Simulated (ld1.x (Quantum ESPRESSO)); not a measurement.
# tellurium (Te) PAW: all-electron and pseudo phase curves

```
Element                 : Te
Generator               : ld1.x (Quantum ESPRESSO) 7.5
Type                    : PAW
Functional              : PW91
Relativity              : scalar-relativistic
Frozen core             : [Kr]
Valence charge          : 16
Reference configuration : 4d10 5s2 5p3 (charge +1)
Partial waves           : 5s (bound): rcut 1.55, rcutus 2.05 bohr; 5s channel at -0.4 Ry: rcut 1.55, rcutus 2.05 bohr; 5p (bound): rcut 1.65, rcutus 1.85 bohr; 5p channel at -0.6 Ry: rcut 1.65, rcutus 1.85 bohr; 4d (bound): rcut 0.75, rcutus 0.95 bohr; 4d channel at -2.45 Ry: rcut 0.75, rcutus 0.95 bohr
Local potential         : all-electron potential smoothed inside 1.00 bohr (lloc = -1)
Core correction         : Bessel-smoothed model core inside 0.95 bohr
Augmentation charge     : PSQ, inside the norm-conserving radii
```

The phase is arctan(r·u′/u) with u = r·R(r), unwrapped; energies in Ry, scanned from -6 to 5 Ry. A pole is an energy at which the radial function vanishes at the test radius. The pseudo phase is shifted by a multiple of π to meet the all-electron one at the reference energy, and phase errors are pseudo minus all-electron; the curves can meet again beyond the range given. Levels narrower than the energy grid can be missing from the lists of poles.

```
channel  radius (bohr)  reference energy (Ry)  poles, all-electron  poles, pseudo  unbroken range about the reference energy with phases within 0.05 rad  phase error 1 Ry above the reference energy (rad)
      s           2.24                  -1.73                 0.39           0.38                                                              below 4.0                                             +0.000
      p           2.24                  -1.01                 2.03           2.01                                                        the whole range                                             -0.000
      d           2.24                  -3.73          -3.62, 4.88    -3.62, 4.86                                                        the whole range                                             +0.000
```

Note: ghost state, extra bound levels that the all-electron valence spectrum of the same l lacks: p at -143.3 eV (s not tested). A true bound ghost makes a file unfit for plane-wave use. Its overlap operator is not positive definite in a basis up to 400 Ry (lowest eigenvalue s -0.02), so the file is unfit for use: the generalised eigenproblem breaks down once the basis is large enough, and its test numbers describe a broken file.

Phases in the p channel:

```json
{"E (Ry)": "-6.00", "all-electron": "1.352", "pseudo": "1.351"}
{"E (Ry)": "-5.74", "all-electron": "1.345", "pseudo": "1.344"}
{"E (Ry)": "-5.48", "all-electron": "1.336", "pseudo": "1.336"}
{"E (Ry)": "-5.22", "all-electron": "1.327", "pseudo": "1.327"}
{"E (Ry)": "-4.96", "all-electron": "1.317", "pseudo": "1.317"}
{"E (Ry)": "-4.70", "all-electron": "1.306", "pseudo": "1.305"}
{"E (Ry)": "-4.44", "all-electron": "1.293", "pseudo": "1.292"}
{"E (Ry)": "-4.18", "all-electron": "1.278", "pseudo": "1.278"}
{"E (Ry)": "-3.92", "all-electron": "1.261", "pseudo": "1.260"}
{"E (Ry)": "-3.66", "all-electron": "1.240", "pseudo": "1.240"}
{"E (Ry)": "-3.40", "all-electron": "1.216", "pseudo": "1.216"}
{"E (Ry)": "-3.14", "all-electron": "1.186", "pseudo": "1.186"}
{"E (Ry)": "-2.88", "all-electron": "1.149", "pseudo": "1.148"}
{"E (Ry)": "-2.62", "all-electron": "1.100", "pseudo": "1.100"}
{"E (Ry)": "-2.36", "all-electron": "1.036", "pseudo": "1.036"}
{"E (Ry)": "-2.10", "all-electron": "0.946", "pseudo": "0.946"}
{"E (Ry)": "-1.84", "all-electron": "0.815", "pseudo": "0.814"}
{"E (Ry)": "-1.58", "all-electron": "0.611", "pseudo": "0.611"}
{"E (Ry)": "-1.32", "all-electron": "0.292", "pseudo": "0.292"}
{"E (Ry)": "-1.06", "all-electron": "-0.146", "pseudo": "-0.146"}
{"E (Ry)": "-0.80", "all-electron": "-0.581", "pseudo": "-0.581"}
{"E (Ry)": "-0.54", "all-electron": "-0.895", "pseudo": "-0.895"}
{"E (Ry)": "-0.28", "all-electron": "-1.096", "pseudo": "-1.096"}
{"E (Ry)": "-0.02", "all-electron": "-1.226", "pseudo": "-1.226"}
{"E (Ry)": "0.24", "all-electron": "-1.316", "pseudo": "-1.316"}
{"E (Ry)": "0.50", "all-electron": "-1.381", "pseudo": "-1.381"}
{"E (Ry)": "0.76", "all-electron": "-1.431", "pseudo": "-1.431"}
{"E (Ry)": "1.02", "all-electron": "-1.470", "pseudo": "-1.470"}
{"E (Ry)": "1.28", "all-electron": "-1.502", "pseudo": "-1.502"}
{"E (Ry)": "1.54", "all-electron": "-1.529", "pseudo": "-1.530"}
{"E (Ry)": "1.80", "all-electron": "-1.552", "pseudo": "-1.553"}
{"E (Ry)": "2.06", "all-electron": "-1.573", "pseudo": "-1.575"}
{"E (Ry)": "2.32", "all-electron": "-1.592", "pseudo": "-1.594"}
{"E (Ry)": "2.58", "all-electron": "-1.610", "pseudo": "-1.612"}
{"E (Ry)": "2.84", "all-electron": "-1.627", "pseudo": "-1.629"}
{"E (Ry)": "3.10", "all-electron": "-1.643", "pseudo": "-1.647"}
{"E (Ry)": "3.36", "all-electron": "-1.659", "pseudo": "-1.664"}
{"E (Ry)": "3.62", "all-electron": "-1.675", "pseudo": "-1.682"}
{"E (Ry)": "3.88", "all-electron": "-1.692", "pseudo": "-1.701"}
{"E (Ry)": "4.14", "all-electron": "-1.710", "pseudo": "-1.722"}
{"E (Ry)": "4.40", "all-electron": "-1.729", "pseudo": "-1.745"}
{"E (Ry)": "4.66", "all-electron": "-1.750", "pseudo": "-1.772"}
{"E (Ry)": "4.92", "all-electron": "-1.774", "pseudo": "-1.805"}
```

The calculation behind this took 8.1 s on one thread (processor not recorded).
